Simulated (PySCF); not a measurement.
A calculated (B2PLYP, PySCF 2.14, ANO-RCC-VTZP, the spin-free X2C one-electron Hamiltonian (Gaussian nucleus)) atom or ion has these occupied shells.

```tsv
shell	electrons	orbital energy (eV)	rms radius, mean of both spins (bohr)
1s α	1	-118962.3	0.0150
1s β	1	-118962.2	0.0150
2s α	1	-22440.2	0.0609
2s β	1	-22440.1	0.0609
2p α	3	-18744.7	0.0575
2p β	3	-18744.7	0.0575
3s α	1	-5745.4	0.155
3s β	1	-5744.8	0.155
3p α	3	-4710.2	0.160
3p β	3	-4709.6	0.160
3d α	5	-3754.3	0.148
3d β	5	-3753.7	0.148
4s α	1	-1510.1	0.334
4s β	1	-1509.7	0.334
4p α	3	-1167.2	0.360
4p β	3	-1166.8	0.360
4d α	5	-804.42	0.377
4d β	5	-804.03	0.377
4f α	7	-430.54	0.375
4f β	7	-429.73	0.375
5s α	1	-358.19	0.694
5s β	1	-356.12	0.694
5p α	3	-249.81	0.778
5p β	3	-247.01	0.778
5d α	5	-129.26	0.921
5d β	5	-125.04	0.921
6s α	1	-71.498	1.53
6s β	1	-68.515	1.53
6p α	3	-43.133	1.86
6p β	3	-40.841	1.86
5f α	4	-23.735	1.47
7s α	1	-17.358	3.69
```

(1) Name the element and its charge.

Results:

(1) Np(2+) (neptunium, charge +2), in [Rn] 5f4 7s1, one real determinant (an excited configuration).
